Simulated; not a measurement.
`C=CC=S` + `C[SiH2]O` → `C=CO[SiH2]C` + `C=S`  (substitution at a C–C bond)

Program: an electronic-structure code. Geometries: PBE0-D4/def2-TZVP. ΔE: electronic, gas phase. CBS: MP2 limit from def2 TZ/QZ plus the TZ coupled-cluster correction, frozen cores. This one scheme is used for every species. DFT in def2-TZVPP. One conformer a species, not always the lowest.

```tsv
level	ΔE (kJ/mol)	difference from CCSD(T)/CBS
PBE-D4	73.9	1.3
ωB97X-V	62.9	-9.7
ωB97M-V	64.8	-7.8
PBE	76.5	3.9
HF/def2-TZVPP	67.0	-5.6
SCS-MP2/def2-TZVPP	72.6	0.0
HF/def2-QZVPP	66.9	-5.7
SCS-MP2/def2-QZVPP	74.6	2.0
HF/CBS(def2)	66.9	-5.7
CCSD/CBS(def2)	70.6	-2.0
CCSD(T)/CBS	72.6	0
```

Largest T1 diagnostic among the species: 0.016.

The D4 term adds −3.9 kJ/mol with B3LYP and −2.4 kJ/mol with PBE0; it sums over pairs of atoms, weighted by their polarisabilities, and B3LYP, whose exchange is more repulsive, gets the larger term.

B3LYP here is the variant with VWN-RPA as its local correlation; programs differ in this.

CCSD(T)/CBS has its own doubt, a few kJ/mol and more with outer-core shells, so smaller differences from it don't rank the levels.

Wall times of runs on species here: PBE0-D4/def2-TZVP vibrational analysis (3 runs), 12 s to 2.1 min each. They ran on 2 threads of Arm Neoverse V1 (where recorded). Some shared hosts; development build.
